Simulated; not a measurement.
All-electron atom: the hassium ion Hs4+ in [Rn] 5f14 6d4.

Method: Dirac Kohn-Sham, BLYP, spin-unpolarised, spherical densities, finite nucleus; open shells fill j = l - 1/2 first; Fermi nuclear charge, rms radius 5.97 fm (estimated from 0.836 A^(1/3) + 0.57 fm); computed with a radial shooting solver on a logarithmic mesh with Libxc functionals.

Energy parts (hartree):
part                        energy
total                  -42859.6268
kinetic                 58845.7803
electron-nucleus      -116374.4584
Hartree                 15322.1869
exchange-correlation     -653.1355

Orbitals (lengths in bohr, moments of r in powers of bohr; r(max) is where P^2 peaks; r(90%) holds 90 % of the orbital's charge):
orbital  occ.  eigenvalue (hartree)       <r^4>  r(90%)    r(max)
1s1/2       2             -6377.010   7.872e-08  0.0199  0.005810
2s1/2       2             -1273.989   9.691e-06  0.0695   0.03715
2p1/2       2             -1239.173   5.155e-06  0.0589   0.02481
2p3/2       4             -914.5363  0.00001385  0.0759   0.03611
3s1/2       2             -338.6619   0.0003470   0.169    0.1064
3p1/2       2             -321.8189   0.0002824   0.161   0.09709
3p3/2       4             -243.9975   0.0005760   0.192    0.1191
3d3/2       4             -217.5447   0.0003494   0.171   0.09030
3d5/2       6             -203.6400   0.0004207   0.179   0.09579
4s1/2       2             -95.55546    0.006580   0.351    0.2355
4p1/2       2             -87.42373    0.006393   0.349    0.2299
4p3/2       4             -65.58783     0.01186   0.407    0.2706
4d3/2       4             -52.87214     0.01141   0.405    0.2566
4d5/2       6             -49.21107     0.01329   0.420    0.2674
4f5/2       6             -32.48256     0.01129   0.405    0.2198
4f7/2       8             -31.42262     0.01212   0.412    0.2244
5s1/2       2             -24.80872     0.09896   0.687    0.4721
5p1/2       2             -21.25897      0.1098   0.707    0.4778
5p3/2       4             -15.20137      0.2049   0.826    0.5557
5d3/2       4             -10.02103      0.2850   0.899    0.5784
5d5/2       6              -9.14678      0.3373   0.938    0.6012
5f5/2       6              -3.17440      0.9455    1.21    0.6643
5f7/2       8              -3.00880       1.055    1.24    0.6779
6s1/2       2              -5.34005       1.945    1.45    0.9558
6p1/2       2              -4.14258       2.721    1.58     1.013
6p3/2       4              -3.00299       5.869    1.92     1.212
6d3/2       4              -1.65585       17.67    2.54     1.484
6d5/2       0              -1.56064       21.51    2.67     1.562

The highest occupied level is 6d3/2 at -45.058 eV. For comparison, the ionisation energy in NIST's Atomic Spectra Database is 51.2 eV (semi-empirical). In exact Kohn-Sham theory the highest level is minus the ionisation energy, but local and semilocal functionals leave it too shallow, through self-interaction and a potential that decays too fast; potentials with the right tail come closer. The electron density at the nucleus is 2.461e+07 e/bohr^3.

Beside tabulated values, note that spin-unpolarised runs miss the spin-polarisation part of the exchange energy of open shells.

Run time: the run behind this needed 0.2 s on one thread (processor not recorded).
